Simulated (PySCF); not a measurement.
A PySCF script (with the pyscf-properties extension) for the NMR shieldings of SMILES [CH2]1C[C@@H](CN)[CH2][GeH2]1, C₅H₁₃GeN, on a GFN2-xTB geometry:

```python
import basis_set_exchange as bse
import numpy as np
from pyscf import gto, dft
from pyscf.prop import nmr

atoms = """
N    -2.732102   -0.515755    0.230723
C    -1.789294    0.461391   -0.291436
C    -0.378939    0.166605    0.217826
C     0.633672    1.194938   -0.292243
C     2.024492    0.829108    0.224593
Ge    2.046208   -1.151058    0.103155
C     0.094064   -1.226705   -0.200100
H    -2.770375   -0.455702    1.243568
H    -3.664227   -0.330423   -0.123206
H    -2.054607    1.501686   -0.027443
H    -1.804349    0.381207   -1.383187
H    -0.391044    0.217310    1.313570
H     0.630203    1.171475   -1.384635
H     0.349672    2.202095    0.021258
H     2.131165    1.143195    1.263647
H     2.802344    1.330491   -0.348048
H     2.883807   -1.705415   -1.019175
H     2.538460   -1.825359    1.357980
H    -0.438201   -1.998531    0.349549
H    -0.116095   -1.379874   -1.259433
"""
names = dict.fromkeys(["N", "C", "Ge", "H"], "pcSseg-1")
basis = {el: gto.basis.parse(bse.get_basis(n, elements=[el], fmt="nwchem")) for el, n in names.items()}
mol = gto.M(atom=atoms, basis=basis, charge=0, verbose=0)
mf = dft.RKS(mol, xc="PBE0")
mf.grids.level = 2
mf.grids.alignment = dft.numint.BLKSIZE   # the property module wants whole blocks of grid points
mf.conv_tol = 1e-9
mf.kernel()

calc = nmr.RKS(mf)   # GIAO
C = mf.mo_coeff
Co = C[:, mf.mo_occ > 0]
resp = mf.gen_response(singlet=True, hermi=2)
def vind(x):   # induced exchange potential for any number of trial vectors
    d = np.einsum("pi,xij,qj->xpq", C, 2 * x.reshape(-1, C.shape[1], Co.shape[1]), Co, optimize=True)
    return np.einsum("xpq,pi,qj->xij", resp(d - d.transpose(0, 2, 1)), C, Co, optimize=True).ravel()
mo1, _ = nmr.rhf.solve_mo1(calc, with_cphf=vind)
sigma = calc.kernel(mo1)
for i, s in enumerate(sigma):   # ppm
    print("%2d %-2s %9.2f" % (i, mol.atom_pure_symbol(i), np.trace(s) / 3))
```

**Question.** What are the results?

**Answer.** 
```
 0 N     228.03
 1 C     131.32
 2 C     136.94
 3 C     149.58
 4 C     174.90
 5 Ge   1455.43
 6 C     168.39
 7 H      31.62
 8 H      30.81
 9 H      28.11
10 H      29.42
11 H      30.59
12 H      30.96
13 H      29.83
14 H      30.80
15 H      30.46
16 H      27.59
17 H      27.62
18 H      29.55
19 H      31.32
```

These numbers come from an equivalent density-fitted implementation of the same equations, which agrees with the script to about 0.01 ppm for H and up to a few tenths of a ppm for heavy atoms, so last digits may differ.

Relativistic effects, spin–orbit coupling among them, are left out; they matter for Ge and for the light atoms bonded to it.

Size and cost of the density-fitted run: 208 basis functions, 74 s wall time on 1 thread of an Arm Neoverse N1, shared host; peak memory 0.86 GiB.
